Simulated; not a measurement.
Q: Excited configurations of Np IV: one electron is placed in a higher orbital outside [Rn] 5f3. The ground configuration is [Rn] 5f4. Calculated with a radial shooting solver on a logarithmic mesh with Libxc functionals: Dirac Kohn-Sham, LDA (Slater exchange, Perdew-Wang correlation), spin-unpolarised, spherical densities, finite nucleus; open shells fill j = l - 1/2 first; Fermi nuclear charge, rms radius 5.7436 fm. Excitation = E - E(ground); binding = E(ion) - E, where the ion is the core of charge +4; n* = 4/sqrt(2 binding) in atomic units, and the quantum defect is n - n*.

| outer orbital | excitation (eV) | binding (eV) | n* | quantum defect | eigenvalue (eV) | <r> (bohr) |
|---|---|---|---|---|---|---|
| 6d3/2 | 5.357 | 29.210 | 2.730 | 3.270 | -24.618 | 2.388 |
| 7s1/2 | 6.875 | 27.693 | 2.804 | 4.196 | -24.358 | 3.126 |
| 7p1/2 | 11.827 | 22.741 | 3.094 | 3.906 | -19.901 | 3.549 |
| 7d3/2 | 19.978 | 14.589 | 3.863 | 3.137 | -12.779 | 5.094 |
| 7f5/2 | 25.653 | 8.914 | 4.942 | 2.058 | -7.768 | 7.873 |

Estimate the row for 6f5/2.

A: excitation (eV) 20.922; binding (eV) 13.645; n* 3.994; quantum defect 2.006; eigenvalue (eV) -11.508; <r> (bohr) 4.521. The Delta-SCF ionisation energy is 34.567 eV (NIST Atomic Spectra Database: 33.8 eV, semi-empirical). Self-interaction in the functional shifts the binding energies and quantum defects, so they are the method's values and not measured ones. Spin polarisation and multiplet splitting are left out, so open shells lie too high by an amount that depends on their filling.

Beside tabulated values, note that spin-unpolarised runs miss the spin-polarisation part of the exchange energy of open shells.

Run times: 8 timed runs behind this took 0.2 to 0.22 s of wall time each (median 0.22 s), on one thread (processor not recorded).
